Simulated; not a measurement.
Total energies of Rh(C5H4Cl)(CO)2 (C7H4ClO2Rh) from the program at PBE0-D4/def2-TZVP, gas phase (1 Eh = 27.2114 eV = 2625.5 kJ/mol). The reference geometry is relaxed at PBE-D4/def2-SVP.

```
                 state                    geometry  energy (Eh)
      charge 0 singlet                   reference   -989.99207
      charge 1 doublet                   reference   -989.70159
     charge -1 doublet                   reference   -989.99584
      charge 0 triplet  relaxed at PBE-D4/def2-SVP   -989.92724
free Rh atom (quartet)                           –   -110.47904
 free C atom (triplet)                           –    -37.80537
free Cl atom (doublet)                           –   -459.99739
 free H atom (doublet)                           –     -0.50104
 free O atom (triplet)                           –    -75.01860
```

In the def2 sets Rh takes a core potential; there is no spin–orbit coupling.

**Question.** Work out the vertical ionisation energy to the doublet.

**Answer.** E(charge 1 doublet) − E(charge 0 singlet) = -989.70159 − (-989.99207) = 0.29048 Eh = 7.90 eV. For comparison, −ε of the highest occupied level is 6.30 eV at this level, 1.60 eV less.

**Question.** Work out the vertical electron affinity, to the doublet.

**Answer.** E(charge 0 singlet) − E(charge -1 doublet) = -989.99207 − (-989.99584) = 0.00377 Eh = 0.10 eV. The basis lacks diffuse functions, which makes affinities too small.

**Question.** Give the fundamental gap IE − EA, the Mulliken electronegativity (IE + EA)/2 and the hardness (IE − EA)/2.

**Answer.** From the values in Eh: IE − EA = 0.29048 − 0.00377 = 0.28671 Eh = 7.80 eV; (IE + EA)/2 = 4.00 eV; (IE − EA)/2 = 3.90 eV. The HOMO–LUMO gap of the same run is 4.76 eV, 3.04 eV smaller than the fundamental gap.

**Question.** Which of the charge 0 states is lowest, and how far above it are the others?

**Answer.** The singlet. triplet: -989.92724 − (-989.99207) = 0.06483 Eh = 170.2 kJ/mol.

**Question.** What is the binding energy per atom against free atoms?

**Answer.** Atoms: 1 × (-110.47904) + 7 × (-37.80537) + 1 × (-459.99739) + 4 × (-0.50104) + 2 × (-75.01860) = -987.15538 Eh. Binding: -987.15538 − (-989.99207) = 2.83669 Eh = 77.19 eV, or 5.15 eV for each of 15 atoms (no zero-point energy, no counterpoise term).

At PBE0-D4/def2-TZVP the highest occupied level of the charge -1 doublet lies above zero (up to 1.38 eV). By energy differences its removal costs 0.10 eV (vertical, to the charge 0 singlet, at PBE0-D4/def2-TZVP); self-interaction error and the lack of diffuse functions both raise the level.

Cost: 4 timed runs behind this (PBE0-D4/def2-TZVP single point; inputs of 15 atoms) took 16 to 43 s of wall time each, on 4 threads of Arm Neoverse V1. Launch command: `dft run in.yaml --threads 4 --pin off --events-out ev --progress --plain --max-ram 9574MiB`. The hosts were shared with other jobs. The program was a development build.
